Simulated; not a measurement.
Values are calculated unless marked as measured or tabulated.
The table gives one normalised radial function P(r) = r R(r) of Pa75+ in [Ne] 3s2 3p4 (r in bohr). Code: a radial shooting solver on a logarithmic mesh with Libxc functionals. Model: scalar-relativistic Kohn-Sham, PBE, spin-polarised, spherical densities, finite nucleus; open shells are filled with parallel spins first (spin-orbit coupling, left out, can overturn this in heavy ions); Fermi nuclear charge, rms radius 5.6995 fm.

r          P
0.0009424   0.0201
0.00117     0.0284
0.00144     0.0396
0.001787    0.0559
0.002218    0.0788
0.002753    0.1107
0.003389    0.1532
0.004207    0.2135
0.005221    0.2957
0.006479    0.4057
0.008042    0.5498
0.009901    0.7253
0.01229     0.9466
0.01525     1.2003
0.01893     1.4643
0.0233      1.6878
0.02892     1.8201
0.0359      1.7578
0.04455     1.4008
0.05485     0.7181
0.06808    -0.3121
0.08449    -1.4888
0.1049     -2.4834
0.1291     -2.9356
0.1602     -2.7087
0.1989     -1.9357
0.2468     -1.0423
0.3039     -0.4196
0.3771     -0.1101
0.4681     -0.0177

Which n and l does it have? It may be an empty orbital.

Answer. n = 3, l = 1: the number of nodes gives n - l - 1 = 1, the rise at small r (about r^(l+1), flatter next to the nucleus through relativity) gives l, and the extent must fit the shell. The curve is that of 3p down; the table hardly tells the two spins apart. 3p down: eigenvalue -9969.6 eV, 1 radial node at r = 0.0641 bohr, <r> = 0.142 bohr, 90 % of the charge inside 0.211 bohr.

Run time: the calculation behind this took 0.11 s of wall time on one thread (processor not recorded).
